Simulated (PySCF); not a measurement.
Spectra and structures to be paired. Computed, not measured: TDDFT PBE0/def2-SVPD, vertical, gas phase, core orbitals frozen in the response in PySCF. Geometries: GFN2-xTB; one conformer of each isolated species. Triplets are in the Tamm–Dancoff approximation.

A. `N#CC1=N[Si@H](C(F)(F)F)C1`
B. `CCc1ccnnn1`
C. `C=CN1C=NN=C1C`
D. `ClC[C@@]12CC=C[C@@H]1C2`
E. `Cl[C@]12C[C@@H]3[C@H](C1)[C@@H]3C2`

Lowest singlet levels (six at most, fewer where fewer were computed) with oscillator strengths:

1. 199 nm (f 0.099); 191 nm (f 0.014); 186 nm (f 0.023); 178 nm (f 0.041); 173 nm (f 0.009); 172 nm (f 0.003); T1 4.09 eV
2. 343 nm (f 0.000); 225 nm (f 0.005); 214 nm (f 0.023); 206 nm (f 0.075); 200 nm (f 0.132); 180 nm (f 0.004); T1 3.00 eV
3. 260 nm (f 0.000); 228 nm (f 0.034); 213 nm (f 0.364); 192 nm (f 0.010); 186 nm (f 0.003); 181 nm (f 0.011); T1 3.84 eV
4. 167 nm (f 0.000 summed over 2 states); 166 nm (f 0.001 summed over 2 states); 157 nm (f 0.087 summed over 2 states); 153 nm (f 0.000 summed over 2 states); T1 6.88 eV
5. 364 nm (f 0.004); 332 nm (f 0.000); 300 nm (f 0.000); 279 nm (f 0.005); 207 nm (f 0.006); 190 nm (f 0.005); T1 2.47 eV

Problem. Which spectrum belongs to which structure?

Solution. 1 = D, 2 = A, 3 = C, 4 = E, 5 = B.
- A: S1 at 3.62 eV, HOMO→LUMO (99%); Löwdin shares by element: HOMO nitrogen 62% or more, carbon 20% or more, silicon 10%; LUMO nitrogen 46%, carbon 41% or more; HOMO -8.32 and LUMO -2.79 eV.
- B: S1 at 3.41 eV, HOMO→LUMO (100%); Löwdin shares by element: HOMO nitrogen 86%, carbon 5% or more; LUMO nitrogen 52%, carbon 23% or more (atoms not listed hold the other 25%); HOMO -6.91 and LUMO -1.78 eV.
- C: S1 at 4.76 eV, HOMO→LUMO (97%); Löwdin shares by element: HOMO nitrogen 80% or more, carbon 16% or more; LUMO carbon 55% or more, nitrogen 8% or more (atoms not listed hold the other 37%); HOMO -7.27 and LUMO -1.19 eV; point group Cs, 1 of its 6 listed states under f = 0.0005.
- D: S1 at 6.22 eV, HOMO→LUMO (92%); Löwdin shares by element: HOMO carbon 76% or more (atoms not listed hold the other 24%); LUMO carbon 60% or more, chlorine 7% (atoms not listed hold the other 32%); HOMO -6.89 and LUMO 0.12 eV.
- E: S1 at 7.43 eV, HOMO-1/HOMO→LUMO (≥81%); Löwdin shares by element: HOMO (one of a set within 0.03 eV) carbon 72% or more (atoms not listed hold the other 28%); LUMO carbon 22% or more, chlorine 14% (atoms not listed hold the other 64%); HOMO -8.06 and LUMO 0.55 eV; point group C3v, 6 of its 8 listed states under f = 0.0005.

A slash joins orbitals within 0.01 eV of each other, whose weights are summed (≥ marks a lower bound).

Run times: 5 timed runs behind this (TDDFT PBE0/def2-SVPD; inputs of 13 to 17 atoms) needed 33 s to 1.8 min of wall time each (median 49 s), on one thread of various Arm Neoverse and Intel Xeon processors (where recorded). Some hosts were shared with other jobs, which can slow a run.
